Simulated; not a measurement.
Reading a saddle point

A first-order saddle point of CH₉ClSi₂, singlet, PBE0-D4/def2-TZVP, with one imaginary mode of 756i cm⁻¹:

```
13
angstrom
Si 0.1528 -0.7323 -0.3653
Cl 2.2597 0.1562 0.9898
H 1.1626 -1.3951 -1.2087
H -1.0650 -0.5940 -1.2487
C -0.4537 -1.4682 1.2228
H 0.9349 0.7483 -0.0000
Si -0.1750 1.7550 -0.8831
H -1.2581 -2.1781 1.0112
H -0.8480 -0.6826 1.8710
H 0.3642 -1.9582 1.7489
H -1.5382 1.8349 -0.3104
H -0.1789 1.5899 -2.3539
H 0.6428 2.9238 -0.4737
```

Basis: def2-TZVPP and def2-QZVPP; cores frozen in the correlated methods. Extrapolation: Hartree–Fock as exp(−7.88 √X), correlation as X^−2.97.

(1) Which contacts change along the imaginary mode, and what lies on either side? (A judgement: the text doesn't fix the answer.)

(2) Which side is lower, and how far does the saddle lie above each? (To be estimated.)

T1 diagnostic: at most 0.013.

Results:

(1) The calculation gives: The step is CH₅ClSi ([CH3][SiH2][Cl]) + SiH₄ → CH₈Si₂ ([CH3][SiH2][SiH3]) + HCl, with the molecules in contact on both sides. Shortening one way: Si1–Si7, Cl2–H6; lengthening the same way: Si1–Cl2, H6–Si7.
| pair | one side (Å) | saddle (Å) | other side (Å) |
| --- | --- | --- | --- |
| Si1–Si7 | 4.07 | 2.56 | 2.34 |
| Cl2–H6 | 3.42 | 1.76 | 1.29 |
| Si1–Cl2 | 2.06 | 2.66 | 4.11 |
| H6–Si7 | 1.48 | 1.74 | 3.02 |

(2) By the calculation: The side with Si1–Cl2, H6–Si7 short is lower by 24.05 kcal/mol; the saddle lies 60.23 kcal/mol above it and 36.18 kcal/mol above the other (CCSD(T) at an estimated basis limit (MP2 extrapolated from triple and quadruple zeta, plus CCSD(T) − MP2 in triple zeta); electronic energies).

Labels in which every atom is bracketed show which atoms are joined, not bond orders.

For scale, one of the runs: CCSD(T)/def2-TZVPP, 283 basis functions, launched by `dft run in.yaml --threads 8 --pin off --events-out ev --progress --plain --max-ram 19148MiB`. The run took 44 s on 8 CPU threads of an Intel Xeon Platinum 8375C (shared host), with 7.6 GiB of host memory at its peak.
